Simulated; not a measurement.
Gas-phase reaction in SMILES: [BeH2] (BeH2) -> [BeH2] (BeH2) as triplet, charge 0
Geometries: B3LYP-D3(BJ)/def2-TZVP minima from the program (def2-SVP for the largest species), a single conformer each. The spin state of an ion or metal species was assumed, not searched.

Wanted: adiabatic triplet-singlet gap (0 K, with B3LYP-D3(BJ) harmonic zero-point energies), in kJ/mol. Conventions: valence correlation only, UHF/UKS for unpaired electrons, spin-orbit terms neglected. No relativistic terms. Basis-set limits of correlation are two-point, X^-3; Hartree-Fock from the larger set.

| level | program | adiabatic triplet-singlet gap (kJ/mol) |
|---|---|---|
| B97M-V/def2-TZVPD | unnamed code | 334.8 |
| BHLYP-D3(BJ)/def2-TZVPD | unnamed code + dftd3 | … |
| r2SCANh/def2-TZVPD | unnamed code | … |
| HSE06-D3(BJ)/def2-TZVPD | unnamed code + dftd3 | 293.2 |
| B2PLYP-D3(BJ)/def2-TZVPD | unnamed code + dftd3 | 324.5 |
| MP2/CBS(def2-TZVPP,def2-QZVPP) | unnamed code | 321.8 |
| RI-MP2/def2-TZVPPD | unnamed code | 315.2 |
| RI-MP2/CBS(def2-TZVPPD,def2-QZVPPD) | unnamed code | 321.4 |
| CCSD(T)/6-31G* | unnamed code | 331.1 |
| CCSD(T)/CBS(def2-TZVPPD,def2-QZVPPD) | unnamed code | … |

Complete the blanks.


- BHLYP-D3(BJ)/def2-TZVPD, adiabatic triplet-singlet gap (kJ/mol): 331.4
- r2SCANh/def2-TZVPD, adiabatic triplet-singlet gap (kJ/mol): 283.4
- CCSD(T)/CBS(def2-TZVPPD,def2-QZVPPD), adiabatic triplet-singlet gap (kJ/mol): 325.5

The program is a code for electronic structure.
